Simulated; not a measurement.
Z-matrix (Å, degrees):
```
N
H 1 1.0289
B 1 1.5145 2 114.44
N 3 1.5145 1 109.07 2 177.88
H 4 1.0289 3 114.44 1 -177.88
N 3 1.5496 1 111.85 2 53.63
H 6 1.0297 3 114.84 1 179.79
H 6 1.0297 7 105.87 3 -127.79
B 4 1.5734 5 109.61 3 128.65
N 9 1.5178 4 110.13 5 175.89
B 10 1.5178 9 113.04 4 53.55
H 11 1.2191 10 117.16 9 177.96
H 9 1.2191 10 117.16 11 -177.96
B 10 1.5554 9 110.97 13 -52.53
H 14 1.2262 10 113.03 9 50.81
H 14 1.2262 15 114.31 10 -131.17
B 10 1.6629 9 107.37 13 63.82
H 17 1.2271 10 106.38 9 -179.95
H 17 1.2271 18 113.87 10 -116.85
N 17 1.5811 18 111.03 19 -126.20
B 20 1.5281 17 111.03 18 -178.88
H 21 1.2214 20 116.54 17 -52.90
B 20 1.5281 21 112.16 22 -177.77
H 23 1.2214 20 116.54 21 177.77
N 21 1.5707 22 111.48 4 -115.15
H 25 1.0272 21 111.10 22 45.25
B 25 1.5323 26 112.23 21 -129.40
H 27 1.2277 25 116.09 26 -45.93
N 27 1.5323 28 116.09 6 -115.77
H 29 1.0272 27 112.23 28 45.93
B 20 1.6225 21 107.48 22 64.30
H 31 1.2320 20 108.91 21 -57.80
H 31 1.2320 32 112.88 20 121.08
N 31 1.5987 32 109.81 33 122.88
H 34 1.0273 31 105.43 32 -62.34
B 34 1.5643 35 107.15 31 119.89
H 36 1.2325 34 112.80 35 -62.44
H 36 1.2375 37 112.36 29 117.48
B 34 1.5643 35 107.15 36 120.22
H 39 1.2325 34 112.80 35 62.44
H 39 1.2375 40 112.36 25 -117.48
N 3 1.6733 1 107.86 2 -65.22
H 42 1.0323 3 108.72 1 63.89
H 42 1.0323 43 105.63 3 -116.53
B 42 1.5772 43 112.12 44 -122.40
N 45 1.5265 42 110.52 43 -60.45
H 46 1.0295 45 113.77 42 55.61
N 45 1.5265 46 108.77 47 177.12
H 48 1.0295 45 113.77 46 -177.12
B 48 1.5678 49 108.83 45 126.44
H 50 1.2196 48 113.18 49 47.45
N 50 1.5333 51 115.61 48 -124.17
H 52 1.0270 50 111.99 51 -46.64
B 52 1.5333 53 111.99 14 -114.85
H 54 1.2196 52 115.61 53 46.64
N 45 1.6294 46 109.12 47 -63.95
H 56 1.0327 45 111.60 46 178.62
H 56 1.0327 57 104.05 45 120.49
B 56 1.5964 57 108.47 58 115.34
H 59 1.2273 56 110.47 57 -56.21
N 59 1.5636 60 113.50 56 119.06
H 61 1.0311 59 111.70 60 -53.86
H 61 1.0312 62 103.02 59 -118.61
N 59 1.5636 60 113.50 56 -119.06
H 64 1.0311 59 111.70 60 53.86
H 64 1.0312 65 103.02 59 118.61
```
Charge 0, multiplicity 1.

### Question
What vertical ionisation energy (Delta-SCF), LUMO, dipole moment, HOMO, total energy and HOMO–LUMO gap does PBE-D3(BJ)/def2-SVP give?

### Answer

| Item | Result |
|---|---|
| vertical ionisation energy (Delta-SCF) | 5.90 eV |
| LUMO | -2.64 eV |
| dipole moment | 35.95 D |
| HOMO | -3.53 eV |
| total energy | -1214.3267 Ha |
| HOMO–LUMO gap | 0.89 eV |
